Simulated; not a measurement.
C₂H₅FGeO (`[CH3][Ge@H]1[O][C@@H]1F`). Total charge 0; spin multiplicity 1.

Cartesian coordinates in Å:
```
C 0.106 -0.973 1.396
Ge 0.039 0.595 0.262
O 0.921 0.279 -1.354
C -0.394 0.545 -1.609
F -0.607 1.706 -2.291
H -0.253 -1.839 0.842
H -0.516 -0.828 2.280
H 1.135 -1.149 1.712
H 0.541 1.915 0.850
H -0.971 -0.250 -2.088
```

Q: What are the harmonic wavenumbers in cm⁻¹ at PBE0-D4/def2-TZVP (finite differences of forces, unscaled)? (An estimate is asked.)

A: the program gave: 84, 123, 148, 260, 420, 553, 579, 621, 649, 695, 795, 854, 1063, 1151, 1168, 1265, 1351, 1448, 1450, 2180, 3068, 3085, 3158, 3172.

Q: Is this a minimum?

A: Yes, all 24 modes are real.

Q: Give the ideal-gas thermochemistry at 298.15 K and 1 bar (rigid rotor, harmonic oscillator; point group C1, symmetry number 1).

A: Zero-point energy 175.5 kJ/mol; H(298) − E = 195.6 kJ/mol; entropy 343.4 J/(mol·K), of which translation 170.2, rotation 111.1, vibration 62.1; G(298) − E = 93.2 kJ/mol. Modes under 100 cm⁻¹ are hindered rotations or soft bends, so the harmonic entropy is rough.

Q: Rotational constants (cm⁻¹)?

A: 0.3147, 0.06875, 0.06415.

Wall-clock times of runs on this molecule (10 atoms): PBE0-D4/def2-TZVP relaxation, 36 s; PBE0-D4/def2-TZVP vibrational analysis, 2 min. They ran on 4 threads of Intel Xeon Platinum 8375C. The hosts were shared with other jobs. The program was a development build.
